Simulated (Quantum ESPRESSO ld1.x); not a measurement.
The numbers below are computed, except where a source is named.
The run below uses ld1.x (Quantum ESPRESSO 7.5).

```
 &input
    zed=86.0,
    iswitch=1,
    rel=0,
    dft='BLYP',
    config='[Hg] 6p4 7s0 5f0',
    verbosity='high',
    prefix='ld1',
    max_out_wfc=37,
    file_charge='ld1.rho',
 /
```

Command: `OMP_NUM_THREADS=1 ld1.x < ld1.in > ld1.out`

It prints (banner and zero overlaps left out):

```
     Program LD1 v.7.5 starts

     --------------------------- All-electron run ----------------------------

     atomic number is 86.00
     dft =BLYP   lsd =0 sic =0 latt =0  beta=0.20 tr2=1.0E-14
     Exchange-correlation= BLYP
                           (   1   3   1   3   0   0   0)
     mesh =2009 r(mesh) = 100.44926 a.u. xmin = -7.00 dx = 0.00800
     1 Ry =  13.60569312 eV

     n l     nl                  e(Ry)          e(Ha)          e(eV)
     1 0     1S 1( 2.00)   -6415.585897647   -3207.792948824 -87288.4929276
     2 0     2S 1( 2.00)   -1095.219791678    -547.609895839 -14901.2243878
     2 1     2P 1( 6.00)   -1056.870920804    -528.435460402 -14379.4614191
     3 0     3S 1( 2.00)    -268.294384545    -134.147192273  -3650.3310627
     3 1     3P 1( 6.00)    -249.830073369    -124.915036685  -3399.1113112
     4 0     4S 1( 2.00)     -63.957493818     -31.978746909   -870.1860338
     4 1     4P 1( 6.00)     -55.679724374     -27.839862187   -757.5612430
     3 2     3D 1(10.00)    -215.335812942    -107.667906471  -2929.7929893
     5 0     5S 1( 2.00)     -13.193068163      -6.596534082   -179.5008368
     5 1     5P 1( 6.00)     -10.223985177      -5.111992589   -139.1044048
     4 2     4D 1(10.00)     -40.324974365     -20.162487183   -548.6492264
     6 0     6S 1( 2.00)      -2.530632956      -1.265316478    -34.4310154
     5 2     5D 1(10.00)      -5.217287414      -2.608643707    -70.9848115
     4 3     4F 1(14.00)     -19.298332328      -9.649166164   -262.5671874
     6 1     6P 1( 4.00)      -1.800311458      -0.900155729    -24.4944852
     7 0     7S 1( 0.00)      -0.788076197      -0.394038098    -10.7223229
     5 3     5F 1( 0.00)      -0.569611537      -0.284805768     -7.7499598

     final scf error:  5.1E-15 reached in  29 iterations

     Etot =  -43740.630458 Ry,  -21870.315229 Ha, -595121.595023 eV

     Ekin =   43732.575414 Ry,   21866.287707 Ha,  595012.000564 eV
     Encl = -103833.052579 Ry,  -51916.526289 Ha,-1412720.649413 eV
     Eh   =   17142.813695 Ry,    8571.406848 Ha,  233239.862401 eV
     Exc  =    -782.966989 Ry,    -391.483494 Ha,  -10652.808576 eV
```

Run on one thread of a shared host, so times are rough (Intel(R) Xeon(R) Processor @ 2.60GHz): 0.66 s of CPU time, 0.7 s wall, 29 iterations on 2009 mesh points.
